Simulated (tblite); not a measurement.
Compound: 2-methyl-3-hexyne, C7H12.
SMILES with atom numbers: `[CH3:1][CH2:2][C:3]#[C:4][CH:5]([CH3:6])[CH3:7]` (hydrogens: H8, H9, H10 on C1; H11, H12 on C2; H13 on C5; H14, H15, H16 on C6; H17, H18, H19 on C7)

Computed with GFN2-xTB (tblite), gas phase: Langevin dynamics at 200 K from the optimised GFN2-xTB geometry, time step 0.5 fs, friction 0.01 fs⁻¹, 2000 steps.

Start geometry:
```
atom  x, y, z in Å
C1      3.103    0.289   -0.362
C2      2.337   -1.015   -0.142
C3      0.910   -0.775   -0.039
C4     -0.266   -0.557    0.046
C5     -1.690   -0.276    0.140
C6     -2.246    0.083   -1.240
C7     -1.931    0.860    1.139
H8      2.924    0.976    0.462
H9      2.780    0.769   -1.283
H10     4.172    0.095   -0.428
H11     2.523   -1.700   -0.975
H12     2.683   -1.498    0.777
H13    -2.194   -1.181    0.502
H14    -2.068   -0.726   -1.946
H15    -1.763    0.981   -1.618
H16    -3.318    0.262   -1.179
H17    -1.530    0.599    2.116
H18    -1.441    1.770    0.797
H19    -2.996    1.055    1.239
```

The statistics below take the 31 frames saved every 25 fs from 250 to 1000 fs; their kinetic temperature (all 3N coordinates) averages 216 K.

**Question.** How do the bond lengths spread?

**Answer.** 
```
  bond  start (Å)  mean (Å)  standard deviation (Å)  shortest (Å)  longest (Å)
 C1–C2      1.529     1.530                   0.027         1.477        1.575
 C2–C3      1.451     1.465                   0.032         1.416        1.547
 C3≡C4      1.199     1.201                   0.011         1.179        1.231
 C4–C5      1.455     1.453                   0.024         1.404        1.501
 C5–C6      1.531     1.537                   0.030         1.462        1.597
 C5–C7      1.531     1.537                   0.030         1.485        1.614
 C1–H8      1.088     1.090                   0.021         1.055        1.129
 C1–H9      1.088     1.091                   0.017         1.060        1.134
C1–H10      1.088     1.091                   0.022         1.026        1.150
C2–H11      1.094     1.102                   0.027         1.050        1.168
C2–H12      1.094     1.103                   0.031         1.057        1.194
C5–H13      1.098     1.101                   0.029         1.056        1.162
C6–H14      1.088     1.091                   0.022         1.036        1.137
C6–H15      1.088     1.090                   0.015         1.063        1.133
C6–H16      1.088     1.093                   0.027         1.037        1.154
C7–H17      1.088     1.089                   0.018         1.048        1.133
C7–H18      1.088     1.090                   0.015         1.058        1.122
C7–H19      1.088     1.089                   0.019         1.057        1.134
```

**Question.** How far does each atom move about its mean position (frames aligned on the start, all atoms weighted alike), and what rms force does it feel?

**Answer.** 
```csv
atom,rms displacement (Å),rms force (eV/Å)
C1,0.23,1.45
C2,0.17,1.75
C3,0.19,1.45
C4,0.19,1.48
C5,0.09,1.69
C6,0.17,1.47
C7,0.20,1.22
H8,0.48,0.76
H9,0.52,0.62
H10,0.34,0.85
H11,0.42,0.87
H12,0.39,0.90
H13,0.22,0.90
H14,0.34,0.79
H15,0.33,0.57
H16,0.27,0.93
H17,0.34,0.69
H18,0.34,0.65
H19,0.26,0.73
```

The displacements run from 0.09 to 0.52 Å, the largest at H9.

**Question.** How widely does the potential energy scatter, against a harmonic estimate?

**Answer.** Mean 0.44 eV above the start, standard deviation 0.091 eV, range 0.32 to 0.65 eV. For 51 classical harmonic modes at 200 K the canonical values are 51kT/2 = 0.44 eV and kT·√(51/2) = 0.087 eV.

The run is classical and short, so these are rough statistics of one trajectory.

The cost below is that of the whole dynamics run. On Arm Neoverse V1, one thread, shared host, this took 11 s and 0.18 GiB of memory at its peak.
